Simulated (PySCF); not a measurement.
A structure optimised at PBE-D3(BJ)/def2-SVP, used in a PySCF frequency run:

```
C
F 1 1.3289
C 1 1.3505 2 138.69
F 3 1.3103 1 141.02 2 0.00
O 3 1.3814 4 120.23 1 180.00
C 5 1.4828 3 86.77 4 180.00
H 6 1.1087 5 109.78 3 118.55
H 6 1.1087 7 111.50 5 -121.88
```
Charge 0, spin multiplicity 1.

Write its SMILES, formula and point group.

FC1=C(F)OC1, C₃H₂F₂O, Cs

What are its rotational constants (standard atomic weights)?

5.4587, 3.6332, 2.2137 GHz
